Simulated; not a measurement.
Results of a calculation; reference values are marked as such.
Species: the fermium ion Fm86+. Configuration: [Ne] 3s2 3p2 (the NIST ground configuration).

Code: a radial shooting solver on a logarithmic mesh with Libxc functionals. Model: non-relativistic Kohn-Sham, LB94 model potential, spin-polarised, spherical densities, point nucleus; open shells are filled with parallel spins first (spin-orbit coupling, left out, can overturn this in heavy ions); relativity is left out, which matters for an element this heavy.

Energy parts (hartree):
| part | energy |
|---|---|
| kinetic | 20987.2870 |
| electron-nucleus | -43179.2448 |
| Hartree | 1408.6504 |
(The LB94 potential has no energy functional, so no total or exchange-correlation energy is given.)

Orbitals (lengths in bohr, moments of r in powers of bohr; <r^-3> diverges for s and p1/2; r(max) is where P^2 peaks):
[
 {"orbital": "1s up", "occ.": "1", "eigenvalue (hartree)": "-4709.843", "<r^-3>": "-", "<r^2>": "0.0003043", "r(max)": "0.01004"},
 {"orbital": "1s down", "occ.": "1", "eigenvalue (hartree)": "-4709.846", "<r^-3>": "-", "<r^2>": "0.0003043", "r(max)": "0.01004"},
 {"orbital": "2s up", "occ.": "1", "eigenvalue (hartree)": "-1073.216", "<r^-3>": "-", "<r^2>": "0.004525", "r(max)": "0.05384"},
 {"orbital": "2s down", "occ.": "1", "eigenvalue (hartree)": "-1073.216", "<r^-3>": "-", "<r^2>": "0.004527", "r(max)": "0.05386"},
 {"orbital": "2p up", "occ.": "3", "eigenvalue (hartree)": "-1054.282", "<r^-3>": "37460", "<r^2>": "0.003306", "r(max)": "0.04158"},
 {"orbital": "2p down", "occ.": "3", "eigenvalue (hartree)": "-1054.038", "<r^-3>": "37430", "<r^2>": "0.003309", "r(max)": "0.04160"},
 {"orbital": "3s up", "occ.": "1", "eigenvalue (hartree)": "-454.3578", "<r^-3>": "-", "<r^2>": "0.02374", "r(max)": "0.1387"},
 {"orbital": "3s down", "occ.": "1", "eigenvalue (hartree)": "-453.4357", "<r^-3>": "-", "<r^2>": "0.02372", "r(max)": "0.1386"},
 {"orbital": "3p up", "occ.": "2", "eigenvalue (hartree)": "-447.1568", "<r^-3>": "10230", "<r^2>": "0.02117", "r(max)": "0.1289"},
 {"orbital": "3p down", "occ.": "0", "eigenvalue (hartree)": "-446.4104", "<r^-3>": "10290", "<r^2>": "0.02113", "r(max)": "0.1287"}
]

The highest occupied level is 3p up at -12167.8 eV. For comparison, the ionisation energy in NIST's Atomic Spectra Database is 14180 eV (theoretical). In exact Kohn-Sham theory the highest level is minus the ionisation energy, but local and semilocal functionals leave it too shallow, through self-interaction and a potential that decays too fast; potentials with the right tail come closer. Spin moment in Bohr magnetons: 2. The electron density at the nucleus is 7.233e+05 e/bohr^3. Summed over all electrons, <r^2> = 0.1193 bohr^2, which gives a Langevin (diamagnetic) susceptibility term of -0.0945 x 10^-6 cm^3/mol. The density falls to 0.001 e/bohr^3 at r = 0.43 bohr. The spin density at the nucleus is -9.49 e/bohr^3 (1s -24.67, 2s 52.21, 3s -37.04).

Run time: the calculation behind this took 0.09 s of wall time on one thread (processor not recorded).
